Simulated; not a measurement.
All-electron atom: Rf4+ in [Rn] 5f14 (the NIST ground configuration). Calculated with a radial shooting solver on a logarithmic mesh with Libxc functionals: scalar-relativistic Kohn-Sham, SOGGA, spin-polarised, spherical densities, finite nucleus; Fermi nuclear charge, rms radius 5.95 fm (estimated from 0.836 A^(1/3) + 0.57 fm).

Radial electron density D(r) = 4 pi r^2 rho(r):

```
   r/bohr * D(r) (the largest magnitude, 210, reaches the edge; | marks zero)
 0.001888 |                     *
 0.002559 |                           *
  0.00344 |                                 *
 0.004662 |                                      *
 0.006318 |                                        *
 0.008563 |                                       *
  0.01151 |                                    *
   0.0156 |                                   *
  0.02115 |                                         *
  0.02866 |                                                    *
  0.03853 |                                                      *
  0.05222 |                                              *
  0.07077 |                                             *
  0.09591 |                                                      *
    0.129 |                                              *
   0.1748 |                                   *
   0.2369 |                                         *
    0.321 |                            *
   0.4316 |               *
   0.5849 |               *
   0.7927 |          *
    1.074 |     *
    1.444 |  *
    1.958 |*
    2.653 *
    3.595 *
    4.834 *
```

D(r) has 5 maxima, at r = 0.00652, 0.0350, 0.101, 0.241, 0.553 bohr, and minima at 0.0141, 0.0623, 0.173, 0.475 bohr, inside which lie 1.80, 10.66, 30.29, 63.08 electrons.

Run time: the calculation behind this took 0.5 s (wall time) on one thread of Arm Neoverse N1. The host was shared with other jobs.
